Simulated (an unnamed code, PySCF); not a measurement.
Reaction 2 R1 → P1, each structure at its B3LYP-D3(BJ)/def2-SVP stationary point, reached from a drawn start (curvature not checked).
R1, Cl3Fe (SMILES [Cl][Fe]([Cl])[Cl]) (charge 0, multiplicity 6):
```xyz
4

Fe    -0.0001     0.0000    -0.0022
Cl     2.1505    -0.0097    -0.0083
Cl    -1.0669     1.8674    -0.0010
Cl    -1.0835    -1.8577     0.0115
```
P1, Cl6Fe2 (SMILES [Cl][Fe]1([Cl])<-[Cl][Fe]([Cl])([Cl])<-[Cl]1) (charge 0, multiplicity 11, Z-matrix in Å and degrees):
```
Fe
Cl 1 2.1458
Cl 1 2.1458 2 117.50
Cl 1 2.3704 2 111.06 3 129.39
Fe 4 2.3704 1 87.69 2 113.70
Cl 5 2.1458 4 111.07 1 -113.70
Cl 5 2.1458 6 117.50 4 129.38
Cl 5 2.3704 6 111.06 7 129.39
```

| level | reaction energy (eV) | cost |
|---|---|---|
| HF/def2-SVP | -1.450 | - |
| HF/def2-TZVPP | -1.111 | - |
| HF/def2-QZVPP | -1.092 | - |
| SVWN5/def2-TZVPP | -1.754 | ×0.8 |
| PBE/def2-TZVPP | -1.260 | ×1 |
| PBE-D3(BJ)/def2-TZVPP | -1.459 | ×1 |
| PBE-D4/def2-TZVPP | -1.476 | ×1 |
| BLYP/def2-TZVPP | -1.019 | ×1 |
| BLYP-D3(BJ)/def2-TZVPP | -1.479 | ×1 |
| BLYP-D4/def2-TZVPP | -1.448 | ×1 |
| r2SCAN/def2-TZVPP | -1.521 | ×1 |
| r2SCAN-D3(BJ)/def2-TZVPP | -1.592 | ×1 |
| r2SCAN-D4/def2-TZVPP | -1.581 | ×1 |
| B3LYP/def2-TZVPP | -1.184 | ×1 |
| B3LYP-D3(BJ)/def2-TZVPP | -1.571 | ×1 |
| B3LYP-D4/def2-TZVPP | -1.533 | ×1 |
| PBE0/def2-TZVPP | -1.374 | ×1 |
| PBE0-D3(BJ)/def2-TZVPP | -1.577 | ×1 |
| PBE0-D4/def2-TZVPP | -1.571 | ×1 |
| wB97X-V/def2-TZVPP | -1.577 | ×2 |
| wB97M-V/def2-TZVPP | -1.620 | ×2 |
| MP2/def2-SVP | -1.887 | - |
| MP2/def2-TZVPP | -1.632 | ×1 |
| MP2/def2-QZVPP | -1.637 | ×3 |
| MP2/CBS(def2-TZVPP, def2-QZVPP) | -1.655 | ×5 |
| SCS-MP2/def2-SVP | -1.806 | - |
| SCS-MP2/def2-TZVPP | -1.524 | - |
| SCS-MP2/def2-QZVPP | -1.522 | - |
| CCSD/def2-SVP | -1.791 | - |
| CCSD(T)/def2-SVP | -1.841 | ×5 |
| MP2/CBS(def2-TZVPP, def2-QZVPP) + ΔCCSD(T)/def2-SVP | -1.609 | ×10 |

P less R. No zero-point or thermal terms; open shells are unrestricted; no spin–orbit coupling. One arrangement of each flexible species, with no search for the lowest. The spin states of the d-block species are the ones drawn and need not be the lowest.

Cores are frozen in the correlated methods. CBS: X⁻³ extrapolation of the correlation energy, Hartree–Fock from the larger set.

Run with the unnamed code; PySCF for the D3/D4 terms. All values are computed, each at the level named.

Costs are rough ratios of core time to PBE/def2-TZVPP (about 3 min over the structures, on one shared machine); a dash marks a level with no comparable run of its own.
